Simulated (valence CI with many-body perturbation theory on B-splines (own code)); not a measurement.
# Which ion has this spectrum?

A relativistic CI+MBPT calculation for an atom or ion with 31 electrons gives these levels (Ry):

| J | Parity | E | g |
| --- | --- | --- | --- |
| 1/2 | odd | 0.000 | 0.65 |
| 1/2 | even | 14.642 | 2.03 |
| 3/2 | odd | 57.156 | 1.32 |
| 3/2 | even | 69.936 | 1.61 |
| 5/2 | even | 71.070 | 1.32 |
| 3/2 | even | 72.454 | 1.02 |
| 1/2 | even | 72.681 | 1.30 |
| 3/2 | even | 78.636 | 0.80 |
| 3/2 | odd | 87.022 | 1.30 |
| 5/2 | even | 89.021 | 1.19 |
| 3/2 | odd | 90.309 | 0.51 |
| 5/2 | odd | 91.417 | 1.01 |
| 1/2 | odd | 93.051 | 0.42 |
| 3/2 | odd | 93.407 | 1.23 |

The energies are calculated, and their last digits are not significant.

Task: Which is it?
A. Bh76+
B. Db74+
C. Ds79+
D. Hs77+

Result: D. Hs77+, ground level (4s^2 4p1/2) J=1/2.

Timing: the calculation behind this took 84 s on one thread of AMD EPYC 7R43 (Zen 3). The host was shared with other jobs.
